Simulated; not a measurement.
All-electron atom: Rg in [Rn] 5f14 6d10 7s1 (a chosen configuration; the ground configuration is not known). All-electron calculation, Dirac Kohn-Sham, BLYP, spin-unpolarised, spherical densities, point nucleus. Program: a radial shooting solver on a logarithmic mesh with Libxc functionals.

Radial electron density D(r) = 4 pi r^2 rho(r):

r (bohr),D(r) (e/bohr)
0.001197,87.25
0.001404,100.4
0.001648,114.5
0.001949,130.2
0.002288,145.5
0.002685,160.5
0.00315,174.4
0.003727,186.9
0.004373,195.6
0.005132,200.4
0.006071,200.5
0.007124,196.1
0.008361,188.1
0.009811,178.5
0.01161,170.0
0.01362,166.8
0.01598,171.0
0.01891,183.8
0.02219,201.1
0.02604,217.1
0.03056,224.6
0.03614,218.9
0.04242,203.4
0.04978,188.8
0.05888,187.6
0.0691,203.2
0.08109,222.9
0.09516,226.6
0.1126,203.6
0.1321,171.8
0.155,157.2
0.1834,167.8
0.2152,177.8
0.2525,160.6
0.2963,120.0
0.3506,83.27
0.4114,71.78
0.4828,73.02
0.5711,68.92
0.6702,56.02
0.7865,41.35
0.9229,30.14
1.092,22.17
1.281,16.56
1.503,12.02
1.779,8.193
2.087,5.402
2.449,3.339
2.874,1.899
3.4,0.9384
3.99,0.4221
4.682,0.1637
5.539,0.05008
6.5,0.01314
7.628,0.002754
8.951,0.0004498

D(r) has 5 maxima, at r = 0.00560, 0.0310, 0.0900, 0.213, 0.494 bohr, and minima at 0.0135, 0.0548, 0.156, 0.421 bohr, inside which lie 2.23, 10.55, 30.39, 63.58 electrons.

The calculation behind this took 0.35 s (wall time) on one thread (processor not recorded).
